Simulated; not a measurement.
P II, 14 electrons, occupied as [Ne] 3s2 3p2. All-electron calculation, Dirac Kohn-Sham, PBEsol, spin-unpolarised, spherical densities, finite nucleus; open shells fill j = l - 1/2 first; Fermi nuclear charge, rms radius 3.1889 fm. Program: a radial shooting solver on a logarithmic mesh with Libxc functionals.

Unscreened Slater integrals over Kohn-Sham orbitals (cm^-1). Large and small components are both included. Empty in this configuration: 3p3/2.

F0(3p1/2,3p1/2): 93153
F0(3p1/2,3s1/2): 100010
G1(3p1/2,3s1/2): 65813
F0(3p1/2,2p3/2): 127160
G2(3p1/2,2p3/2): 7831.0
F0(3p1/2,2p1/2): 127210
G0(3p1/2,2p1/2): 8025.5
F0(3p1/2,3p3/2): 93007
G2(3p1/2,3p3/2): 47007
F0(3s1/2,3s1/2): 108650
F0(3s1/2,2p3/2): 144590
G1(3s1/2,2p3/2): 10276
F0(3s1/2,2p1/2): 144650
G1(3s1/2,2p1/2): 10267
F0(3s1/2,3p3/2): 99828
G1(3s1/2,3p3/2): 65621
F0(2p3/2,2p3/2): 415070
F2(2p3/2,2p3/2): 191180
F0(2p3/2,2p1/2): 416040
G2(2p3/2,2p1/2): 191300
F0(2p3/2,3p3/2): 126790
F2(2p3/2,3p3/2): 19894
G0(2p3/2,3p3/2): 7992.1
G2(2p3/2,3p3/2): 7827.0
F0(2p1/2,2p1/2): 417020
F0(2p1/2,3p3/2): 126840
G2(2p1/2,3p3/2): 7818.4
F0(3p3/2,3p3/2): 92863
F2(3p3/2,3p3/2): 46942

Cost: the calculation behind this took 0.08 s on one thread (processor not recorded).
